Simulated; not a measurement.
Nonaflate (C₄SO₃F₉⁻). Charge -1, multiplicity 1. Geometry r2SCAN-D4/def2-SVP.

```xyz
17

O    -2.487    1.322   -0.341
S    -2.079    1.009    1.045
O    -1.006    1.859    1.608
O    -3.165    0.644    1.975
C    -1.191   -0.634    0.828
F    -0.567   -0.988    1.980
F    -2.090   -1.612    0.537
C    -0.138   -0.716   -0.298
F    -0.740   -0.670   -1.498
F     0.476   -1.939   -0.196
C     0.997    0.336   -0.292
F     0.549    1.500   -0.777
F     1.489    0.503    0.949
C     2.206   -0.075   -1.178
F     2.997    0.992   -1.353
F     2.936   -1.033   -0.606
F     1.813   -0.499   -2.383
```

Estimate the orbital energies around the gap (eV) with PBE-D4/def2-SVP, PBE-D4/def2-SVPD, r2SCAN-D4/def2-SVP, PBE0-D4/def2-SVP, PBE0-D4/def2-SVPD.


| orbital | PBE-D4/def2-SVP | PBE-D4/def2-SVPD | r2SCAN-D4/def2-SVP | PBE0-D4/def2-SVP | PBE0-D4/def2-SVPD |
| --- | --- | --- | --- | --- | --- |
| HOMO−5 | -2.94 | -3.92 | -3.58 | -4.95 | -5.69 |
| HOMO−4 | -2.94 | -3.90 | -3.57 | -4.94 | -5.67 |
| HOMO−3 | -2.25 | -3.19 | -2.85 | -4.13 | -4.85 |
| HOMO−2 | -2.23 | -3.16 | -2.83 | -4.13 | -4.83 |
| HOMO−1 | -1.94 | -2.90 | -2.52 | -3.75 | -4.46 |
| HOMO | -0.93 | -1.87 | -1.52 | -2.83 | -3.55 |
| LUMO | 3.56 | 2.56 | 3.63 | 4.49 | 3.42 |
| LUMO+1 | 3.64 | 2.61 | 3.74 | 4.62 | 3.56 |
| LUMO+2 | 5.05 | 2.81 | 5.24 | 6.11 | 3.66 |
| LUMO+3 | 5.57 | 3.64 | 5.75 | 6.66 | 4.31 |
| LUMO+4 | 6.26 | 3.96 | 6.36 | 7.22 | 4.74 |
| LUMO+5 | 6.66 | 4.09 | 6.87 | 7.82 | 4.87 |

Wall time of the runs with 17 atoms in the input: PBE-D4/def2-SVP single point, 4.3 s; PBE0-D4/def2-SVP single point, 8.5 s; r2SCAN-D4/def2-SVP single point, 11 s; PBE-D4/def2-SVPD single point, 12 s; PBE0-D4/def2-SVPD single point, 27 s. They ran on 4 threads of Arm Neoverse V2. The times give a sense of scale, and aren't a controlled comparison. The hosts were shared, so the times are rough. The program was a development build.
